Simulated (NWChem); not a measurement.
```tsv
	SMILES	formula	geometry optimised at
A	O[SiH](O)[GeH3]	GeSiH6O2	PBE-D3(BJ)/def2-SVP
B	C(=C1COC1)F	C4H5FO	B3LYP/6-31G* (spherical d)
C	C[SiH2]Cl	CH5ClSi	PBE-D3(BJ)/def2-SVP
D	[CH3][Al]([OH])[Cl]	CH4AlClO	B3LYP/6-31G* (spherical d)
```

**Question.** Rank by dipole moment, lowest first, as NWChem gives it at M06-2X/6-31G*. Flexible species stand in one conformer each, which need not be the lowest.

**Answer.** D (0.98 D), B (1.54 D), C (2.38 D), A (3.18 D)
